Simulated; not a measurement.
Results at the PBE0-D4/def2-TZVP geometry: ideal-gas entropy at 298 K and 1 bar (rigid rotor, harmonic PBE0-D4/def2-TZVP) 422 J/(mol·K); HOMO energy (PBE/def2-TZVPP) -5.43 eV; LUMO energy (B3LYP/def2-TZVPP) -0.95 eV.

Each molecule was computed in one conformer, which needn't be the lowest.

Task: Which molecule gave them?
A. `C[O][In]([CH3])[NH2]`
B. `[InH3]`
C. `[OH][In]([Cl])[Br]`
D. `[OH][InH2]`

Result: A. The others give `[OH][In]([Cl])[Br]`: 363, -7.50, -2.91; `[InH3]`: 229, -7.00, -2.21; `[OH][InH2]`: 276, -6.73, -1.78.

B3LYP here is the variant with VWN-RPA as its local correlation; programs differ in this.

Wall times of runs on species here: PBE0-D4/def2-TZVP vibrational analysis (4 runs), 24 s to 2.6 min each. They ran on 2 to 4 threads of AMD EPYC 7R13 (where recorded), plus one NVIDIA H100 GPU for one of the runs. Some shared hosts and GPUs; development build.
